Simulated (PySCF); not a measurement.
[C3H7O2Si]-: core ionisation energies

Species: C3H7O2Si (charge -1).
Cartesian coordinates in Å at the GFN2-xTB level; atoms count from 1:
```xyz
13
C3H7O2Si angstrom
C     -1.165    1.624   -0.548
C     -0.553    0.501   -0.133
C     -1.313   -0.790    0.008
O      0.717    0.467    0.157
Si     1.529   -0.895    0.922
O      3.077   -0.247    0.992
H     -2.216    1.634   -0.785
H     -0.628    2.553   -0.651
H     -1.078   -1.203    0.992
H     -2.385   -0.644   -0.119
H     -0.952   -1.510   -0.726
H      1.625   -1.754   -0.350
H      3.337    0.265    0.223
```

Method: PySCF, delta-SCF UKS SCAN, pcX-2 on the ionised atom, pcseg-1 elsewhere, spin-free X2C. Each binding energy is the total energy of the core-ionised species, with the hole localised on one atom, minus that of the ground state; both are solved self-consistently, so orbital relaxation is included.

Q: What binding energy does each computed site have?

A: 
```json
{"atom(s)": "Si5", "bonded to": "2 O and H", "level": "Si 2p3/2", "binding energy (eV)": "100.71", "2p1/2 (eV)": "101.34", "above the level's lowest (eV)": "0.00", "count": "1"}
{"atom(s)": "C1", "bonded to": "C (double bond) and 2 H", "level": "C 1s", "binding energy (eV)": "284.66", "2p1/2 (eV)": "–", "above the level's lowest (eV)": "0.00", "count": "1"}
{"atom(s)": "C3", "bonded to": "C and 3 H", "level": "C 1s", "binding energy (eV)": "286.40", "2p1/2 (eV)": "–", "above the level's lowest (eV)": "+1.74", "count": "1"}
{"atom(s)": "O4", "bonded to": "C and Si", "level": "O 1s", "binding energy (eV)": "532.88", "2p1/2 (eV)": "–", "above the level's lowest (eV)": "0.00", "count": "1"}
{"atom(s)": "O6", "bonded to": "H and Si", "level": "O 1s", "binding energy (eV)": "532.95", "2p1/2 (eV)": "–", "above the level's lowest (eV)": "+0.07", "count": "1"}
{"atom(s)": "Si5", "bonded to": "2 O and H", "level": "Si 1s", "binding energy (eV)": "1840.71", "2p1/2 (eV)": "–", "above the level's lowest (eV)": "0.00", "count": "1"}
```

The listed C 1s values span 1.74 eV, from C1 (bonded to C (double bond) and 2 H) to C3 (bonded to C and 3 H). Summing the Pauling electronegativity differences to the bonded atoms, each weighted by its formal bond order, gives -0.70 for the lowest site and -1.05 for the highest; the largest sum, -0.70, belongs to C1, 1.74 eV below the top. The smallest sum, -1.05, belongs to C3, 1.74 eV above the lowest.

The 2 O 1s values lie within 0.07 eV of each other; Gaussian lines of 0.5 eV full width would blend them into one maximum.

Q: Which photon wavelength matches the C 1s of C1 threshold?

A: λ = hc/E = 12398.42 eV Å / 284.66 eV = 43.555 Å.

Q: Which effective nuclear charge Zeff reproduces each element's mean 1s value in the hydrogen-like formula E = 13.606 eV × Zeff²?

A: C (Z = 6): mean 285.5 eV, Zeff = 4.58, Z − Zeff = 1.42; O (Z = 8): mean 532.9 eV, Zeff = 6.26, Z − Zeff = 1.74; Si (Z = 14): mean 1840.7 eV, Zeff = 11.63, Z − Zeff = 2.37. Means run over the listed sites, weighted by atom count.

The list is incomplete; no value stands for C 1s of C2 (hole states with ⟨S²⟩ of 1 or more are left out). 2p3/2 and 2p1/2 are the ΔSCF energy of one spin-free 2p hole plus the eigenvalues of a spin–orbit and ligand-field matrix of the shell. 2p1/2 minus 2p3/2 (ligand field included): Si 0.63 eV. The species carries charge -1, so core ionisation leaves a neutral species. The basis sets have no added diffuse functions. Isolated species at its GFN2-xTB geometry (one conformer only).

Cost: the PySCF run behind this (13 atoms in its input) needed 96 s on one thread of Arm Neoverse N1, with a peak memory of 0.53 GiB. The host was shared with other jobs, which can slow a run.
